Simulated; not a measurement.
Consider the ligand exchange at the In–F bond: `C[O][In]([F])[F]` + H₂S → `C[O][In]([F])[SH]` + H–F.

Computed with an electronic-structure code on PBE0-D4/def2-TZVP structures; ΔE is electronic, products minus reactants. CCSD(T)/CBS is the MP2 limit (def2-TZVPP, def2-QZVPP) plus CCSD(T) − MP2 in def2-TZVPP, frozen cores. This one scheme is used for every species. Functionals use def2-TZVPP. B3LYP here is the variant with VWN-RPA as its local correlation; programs differ in this. HSE06 is defined as in plane-wave codes. Elements past krypton have def2 core potentials. For In outer-core shells are correlated without core-valence functions, which leaves a few kJ/mol of doubt a bond. One conformer a species, not always the lowest.

| level | ΔE (kcal/mol) | difference from CCSD(T)/CBS |
| --- | --- | --- |
| BLYP-D4 | -9.2 | 3.5 |
| r2SCAN-D4 | -11.1 | 1.6 |
| r2SCANh-D4 | -11.9 | 0.8 |
| HSE06-D4 | -13.5 | -0.8 |
| BHLYP-D4 | -12.1 | 0.6 |
| CAM-B3LYP-D4 | -9.9 | 2.8 |
| PBE | -10.9 | 1.8 |
| revPBE | -9.8 | 2.9 |
| BLYP | -7.8 | 4.9 |
| r2SCAN | -10.9 | 1.8 |
| B3LYP | -9.7 | 3.0 |
| MP2/def2-SVP | -8.3 | 4.4 |
| CCSD(T)/def2-SVP | -8.7 | 4.0 |
| MP2/def2-TZVPP | -14.0 | -1.3 |
| HF/def2-QZVPP | -8.8 | 3.9 |
| CCSD/CBS(def2) | -12.4 | 0.3 |
| CCSD(T)/CBS | -12.7 | 0 |

Largest T1 diagnostic among the species: 0.017.

From r2SCAN to r2SCAN0 (25 % exact exchange), in def2-TZVPP and without D4, ΔE moves by −1.9 kcal/mol. In def2-TZVPP, CCSD(T) changes the Hartree–Fock value by −3.0 kcal/mol (the triples alone add −0.3 kcal/mol) and MP2 changes it by −4.5 kcal/mol.

CCSD(T)/CBS has its own doubt, a few kJ/mol and more with outer-core shells, so smaller differences from it don't rank the levels.

Wall-clock times of runs on species here (2 to 9 atoms): BLYP-D4/def2-TZVPP single point (4 runs), 0.15 to 3 s each on 2 to 4 threads; r2SCAN-D4/def2-TZVPP single point (4 runs), 0.45 to 6.5 s each on 2 to 4 threads; CCSD(T)/def2-QZVPP single point (2 runs), 0.75 to 8 s each on 2 threads; CCSD(T)/def2-TZVPP single point (4 runs), 0.25 s to 4.8 min each on 2 to 4 threads. The processor was Intel Xeon at 2.8 GHz (where recorded). Some hosts were shared with other jobs. The program was a development build.
